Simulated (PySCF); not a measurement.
# Vertical ionisation of several complexes

Computed with PySCF 2.14.0, PBE, def2-SVP on the ligands and scalar-relativistic core potentials on the metal (def2; Stuttgart 1997 for actinides; CRENBL for Ra), no spin-orbit coupling, vacuum. One electron is taken off at the relaxed geometry; the lower of the one or two spin states computed is given. Charges are Mulliken's.

```
 compound    state  point group  M–first ligand (Å)  ionisation energy (eV)  −ε(HOMO) (eV)  state after  change of charge on M (e)  spin on M after (e)
 Tl(CCH)3  singlet          D3h               2.132                    9.23           6.81      doublet                       0.18                -0.02
     PbH2  singlet          C2v               1.877                    8.94           5.71      doublet                       0.61                 0.48
  Th(NH)2  singlet          C2v               1.995                    7.70           4.66      doublet                       0.67                 0.01
Ra(OCH3)2  singlet           D3               2.434                    6.61           4.02      doublet                       0.30                -0.03
Tl(SiH3)3  singlet          C3v               2.646                    8.34           5.96      doublet                       0.13                 0.28
```

Problem. What follows for compound PbCl4, state singlet, point group nearly Td, M–first ligand (Å) 2.449?

Solution. ionisation energy (eV): 10.68, −ε(HOMO) (eV): 8.03, state after: doublet, change of charge on M (e): 0.08, spin on M after (e): -0.04.

One start shape was tried for each compound. Distances are means of the shortest metal–ligand contacts. Open shells may have lower solutions than those found. Unstable modes were found for Ra(OCH3)2. Where the spin on M lies well between 0 and 1 the hole is shared, which such functionals overdo.

Cost: 20 timed runs behind this (inputs of 3 to 13 atoms) needed 0.4 s to 1.9 min of wall time each (median 29 s), on 2 threads of Arm Neoverse V1 or Arm Neoverse V2. The hosts were shared with other jobs.
